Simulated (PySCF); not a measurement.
(Me)3Ti-S-SiH3, C3H12SSiTi (singlet state).
Bonds: Ti1–C2, Ti1–C3, Ti1–C4, Ti1–S5, S5–Si6. Hydrogens: H7, H8, H9 on C2; H10, H11, H12 on C3; H13, H14, H15 on C4; H16, H17, H18 on Si6.

Method used: TDDFT PBE0/def2-SVPD, vertical, gas phase, core orbitals frozen in the response (PySCF 2.14.0, density-fitted response routines). Isolated species at its PBE0-D3(BJ)/def2-SVP geometry, gas phase.

Problem. Predict the UV-vis stick spectrum at this level.

Solution. 

| state | E (eV) | E (hartree) | f | main configurations (H = HOMO, L = LUMO) |
| --- | --- | --- | --- | --- |
| S1 | 3.56 | 0.1308 | 0.0002 | H-2→L (64%), H→L (16%) |
| S2 | 3.68 | 0.1353 | 0.0001 | H-1→L (54%), H-2→L+1 (19%), H-3→L (16%) |
| S3 | 3.75 | 0.1379 | 0.0000 | H-1→L+1 (82%) |
| S4 | 3.91 | 0.1438 | 0.0002 | H-2→L+1 (56%), H-1→L (22%), H→L+1 (13%) |
| S5 | 4.03 | 0.1480 | 0.0005 | H→L (76%), H-2→L (12%) |
| S6 | 4.08 | 0.1498 | 0.0000 | H-3→L (79%) |
| S7 | 4.23 | 0.1556 | 0.0004 | H-3→L+1 (92%) |
| S8 | 4.37 | 0.1606 | 0.023 | H→L+1 (69%), H-2→L+1 (10%) |
| S9 | 4.50 | 0.1655 | 0.0034 | H-2→L+2 (40%), H→L+2 (33%), H-1→L+2 (19%) |
| S10 | 4.59 | 0.1686 | 0.0050 | H-1→L+2 (60%), H-2→L+2 (20%) |
| S11 | 4.74 | 0.1742 | 0.0020 | H→L+2 (64%), H-2→L+2 (27%) |
| S12 | 4.80 | 0.1763 | 0.0019 | H-4→L (94%) |
| S13 | 4.94 | 0.1814 | 0.0001 | H-4→L+1 (97%) |
| S14 | 4.96 | 0.1823 | 0.0001 | H-3→L+2 (73%) |
| S15 | 5.09 | 0.1870 | 0.0009 | H→L+3 (38%), H-2→L+3 (37%), H-1→L+4 (16%) |

Triplets (Tamm–Dancoff): T1 3.23 eV, H-2→L (76%), H→L (12%); T2 3.26 eV, H-1→L (81%); T3 3.39 eV, H-1→L+1 (89%); T4 3.40 eV, H-2→L+1 (79%), H→L+1 (12%).

The lowest singlet lies at 3.56 eV (348 nm, ultraviolet) and is dark (f under 0.0005); its leading configuration is HOMO-2→LUMO (64%). The strongest level in the table is S8 at 4.37 eV (284 nm, f = 0.023). For S1 the Löwdin share of titanium is 37% in HOMO-2 and 80% in LUMO; for S8 the Löwdin share of titanium is 8% in HOMO and 81% in LUMO+1. Weighted by f, the mean energy of these states is 4.46 eV. Orbital energies (eV): HOMO-3 -8.04, HOMO-2 -7.98, HOMO-1 -7.96, HOMO -7.46, LUMO -1.99, LUMO+1 -1.82, LUMO+2 -1.36. The oscillator strengths of these states sum to 0.038; summed over the whole spectrum of an exact calculation they would give the number of electrons, 82 (Thomas–Reiche–Kuhn). No computed singlet lies in the visible range (380 to 750 nm); the lowest, at 348 nm, stands 0.30 eV above its violet end (3.26 eV); a Tamm–Dancoff triplet lies at 384 nm, without intensity as long as spin–orbit coupling is left out. Singlets were solved by full linear response, triplets in the Tamm–Dancoff approximation.

Timing: the TDDFT PBE0/def2-SVPD run behind this (18 atoms in its input) took 69 s (wall time) on one thread of Arm Neoverse V1, with a peak memory of 1.1 GiB. The host was shared, so the time is rough.
